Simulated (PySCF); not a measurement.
## Telling isomers of C₃H₁₁ClSi₃ apart by NMR

[PySCF: structure optimised with GFN2-xTB; σ from GIAO-PBE0/pcSseg-1; one conformer; non-relativistic; in vacuum; fast rotation and ring inversion assumed for equivalent nuclei]

δ = σ(ref) − σ, references computed at the same level: $^{1}$H (σ = 31.72 ppm) and $^{13}$C (σ = 186.93 ppm) vs TMS. Where no couplings were computed, multiplicities follow the n + 1 count of equivalent neighbours, and m marks all less simple cases (inequivalent or close neighbours, rings, F or P nearby). Shifts are as computed. Against solution values, carbons near 30 ppm lie about +3 ppm off and those near 130 ppm about +5 ppm; carbons on Cl a further +6 ppm. Of 1211 compounds with measured shifts, 218 miss one by over three times the rms of a fit or turn the order of signals round; such compounds aren't used in these exercises. Carbons bonded to Cl come out too deshielded.

(1) Tabulate the signals of `[SiH3]/C=C(\Cl)[SiH2]C[SiH3]`, `[SiH3][C@@H]1CC[Si@H]1[SiH2]Cl` and their relative energies.

(2) What is the quickest way to tell [SiH3]/C=C(\Cl)[SiH2]C[SiH3] from [SiH3][C@@H]1CC[Si@H]1[SiH2]Cl?

Results:

(1) 
```tsv
SMILES	carbon types	δC	δH	E rel. (kcal/mol)
[SiH3]/C=C(\Cl)[SiH2]C[SiH3]	1×C 1×CH 1×CH2	167.4, 144.4, -13.3	6.77 (q, 1H), 4.60 (t, 2H), 4.18 (d, 3H), 3.94 (t, 3H), 0.04 (m, 2H)	31.4
[SiH3][C@@H]1CC[Si@H]1[SiH2]Cl	1×CH 2×CH2	28.7, 11.0, 5.2	5.28 (m, 1H), 5.26 (m, 1H), 4.97 (m, 1H), 3.94 (d, 3H), 2.65 (m, 1H), 2.33 (m, 1H), 1.89 (m, 1H), 1.88 (m, 1H), 1.49 (m, 1H)	0.0
```

Energies are electronic energies at PBE0/pcSseg-1 on these geometries, without zero-point or thermal terms, each for the one conformer computed, which needn't be the lowest.

(2) Both give the same number of carbon signals, but DEPT or the intensities differ. The first has a fully substituted alkene carbon (C) at 167.4 ppm, the second an sp3 CH bonded to 2 Si at 5.2 ppm. Their most deshielded carbons lie at 167.4 and 28.7 ppm. In the proton spectra the most deshielded non-exchanging signals are 6.77 (q, 1H) and 5.28 (m, 1H).

Timing: of two timed runs behind this (PBE0/pcSseg-1 NMR shielding; inputs of 18 atoms), the shorter took 81 s of wall time and the longer 85 s, on one thread of Arm Neoverse N1. The hosts were shared, so the times are rough.
